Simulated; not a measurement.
Computed with an electronic-structure code on PBE0-D4/def2-TZVP structures; ΔE is electronic, products minus reactants. CCSD(T)/CBS is the MP2 limit (def2-TZVPP, def2-QZVPP) plus CCSD(T) − MP2 in def2-TZVPP, frozen cores. Functionals use def2-TZVPP. B3LYP here is the variant with VWN-RPA as its local correlation; programs differ in this. For Ge outer-core shells are correlated without core-valence functions, which leaves a few kJ/mol of doubt a bond. Scalar relativity is left out up to krypton. Each species was taken in one conformer, which may not be the lowest.

Reaction (formal exchange of groups at a B–C bond): `OB/C=[N]/[GeH3]` + `CBC` → `CBCBO` + `C=[N][GeH3]`

| level | ΔE (kJ/mol) |
| --- | --- |
| B3LYP-D4 | -7.7 |
| MP2/def2-TZVPP | -12.4 |
| SCS-MP2/def2-TZVPP | -9.8 |
| HF/def2-QZVPP | -5.3 |

(1) What does CCSD(T)/CBS give? (Best estimate.)

Largest T1 diagnostic among the species: 0.014.

Results:

(1) The program gave: -10.0 kJ/mol. The listed levels differ from it by 2.3, -2.4, 0.2, 4.7 kJ/mol.

In def2-TZVPP, CCSD(T) changes the Hartree–Fock value by −5.5 kJ/mol (the triples alone add −0.3 kJ/mol) and MP2 changes it by −7.5 kJ/mol.

CCSD(T)/CBS has its own doubt, a few kJ/mol and more with outer-core shells, so smaller differences from it don't rank the levels.

Wall times of runs on species here (8 to 13 atoms): PBE0-D4/def2-TZVPP single point (4 runs), 2.7 to 3.2 s each; CCSD(T)/def2-TZVPP single point (4 runs), 39 s to 4 min each. They ran on 2 to 4 threads of Arm Neoverse V1 or Intel Xeon Platinum 8175M (where recorded). Some hosts were shared, so the times are rough. The program was a development build.
